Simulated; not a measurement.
Reactions of Cl2GaHO, SMILES `[OH][Ga]([Cl])[Cl]`.

Program: an electronic-structure code. Geometries: PBE0-D4/def2-TZVP. ΔE: electronic, gas phase. CBS: MP2 limit from def2 TZ/QZ plus the TZ coupled-cluster correction, frozen cores. This one scheme is used for every species, atoms too. Functionals use def2-TZVPP. Open shells (•) are unrestricted, without spin–orbit coupling. Spin–orbit coupling would lower the free atoms: a little for Cl, F, O; clearly for Ga. For Ga outer-core shells are correlated without core-valence functions, so the limit isn't a true one: a few kJ/mol of doubt a bond, and 10 to 20 or more in all where bonds break to atoms. Scalar relativity is left out up to krypton. Each species was taken in one conformer, which may not be the lowest.

| reaction | ωB97M-V (kJ/mol) |
| --- | --- |
| `[OH][Ga]([Cl])[Cl]` → 2 Cl• + Ga• + H• + O• | 1565 |
| `[OH][Ga]([Cl])[Cl]` → Cl• + `[OH][Ga][Cl]`• | 428 |
| `[OH][Ga]([Cl])[Cl]` + CH₃NH₂ → `C[NH][Ga]([Cl])[Cl]` + H₂O | 9 |
| `[OH][Ga]([Cl])[Cl]` + H–F → `[F][Ga]([Cl])[Cl]` + H₂O | -21 |
| `[OH][Ga]([Cl])[Cl]` + `CNC` → `C[N](C)[Ga]([OH])[Cl]` + HCl | 71 |
| `[OH][Ga]([Cl])[Cl]` + F• → `[O][Ga]([Cl])[Cl]`• + H–F | -59 |
| `[OH][Ga]([Cl])[Cl]` + H–F → `[OH][Ga]([F])[Cl]` + HCl | 34 |
| `[OH][Ga]([Cl])[Cl]` + `O=C/C=C\O` → `[Cl][Ga-]1([Cl])[O]C=CC=[O+]1` + H₂O | -108 |

Question: Give the CCSD(T)/CBS values in the same order. (Best estimate.)

Answer: the program gave: 1581, 439, 1, -15, 61, -60, 39, -112 kJ/mol.

Largest T1 diagnostic: 0.018, for `O=C/C=C\O`.

Wall times of runs on species here (2 to 13 atoms): PBE0-D4/def2-TZVPP single point (14 runs), 0.15 to 10 s each on 2 to 4 threads, plus one NVIDIA H100 GPU for 2 of the runs; PBE0-D4/def2-TZVP vibrational analysis (13 runs), 0.8 s to 3 min each on 2 to 4 threads, plus one NVIDIA H100 GPU for one of the runs. They ran on AMD EPYC 7R13 or Arm Neoverse V2 (where recorded). Some hosts and some GPUs were shared, so the times are rough. The program was a development build.
